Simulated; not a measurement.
The numbers below are computed, except where a source is named.
Problem. These are the eigenvalues of the occupied orbitals of an atom or ion with whole-number occupations (eV). Code: a radial shooting solver on a logarithmic mesh with Libxc functionals. Model: Dirac Kohn-Sham, relativistic LDA (MacDonald-Vosko exchange, VWN5 correlation), spin-unpolarised, spherical densities, finite nucleus; Fermi nuclear charge, rms radius of each element as measured or else 0.836 A^(1/3) + 0.57 fm.

1s1/2: -108835.4
2s1/2: -20196.94
2p1/2: -19488.98
2p3/2: -16109.16
3s1/2: -5077.944
3p1/2: -4751.097
3p3/2: -3976.021
3d3/2: -3446.179
3d5/2: -3286.023
4s1/2: -1288.944
4p1/2: -1141.671
4p3/2: -941.5269
4d3/2: -703.1578
4d5/2: -665.9016
4f5/2: -351.6510
4f7/2: -342.1097
5s1/2: -297.9713
5p1/2: -241.5708
5p3/2: -195.4438
5d3/2: -112.5542
5d5/2: -105.7688
6s1/2: -64.8275
6p1/2: -48.6648
6p3/2: -40.9221
5f5/2: -23.2190

Which element is it, and in what charge state? The configuration may be excited. Open shells, if any, fill j = l - 1/2 first.

Solution. Z = 90, thorium, charge +3: Th3+ in [Rn] 5f1. The list shows which subshells hold electrons but not how many an open one holds; the 1s level, -3999.6 hartree, gives Z - s = 89.4 by -(Z - s)^2/2, which with screening and relativity narrows Z to a few neighbours, and the depths of the outer levels then fix element, charge and occupations together.

Timing: the run behind this took 0.21 s of wall time on one thread (processor not recorded).
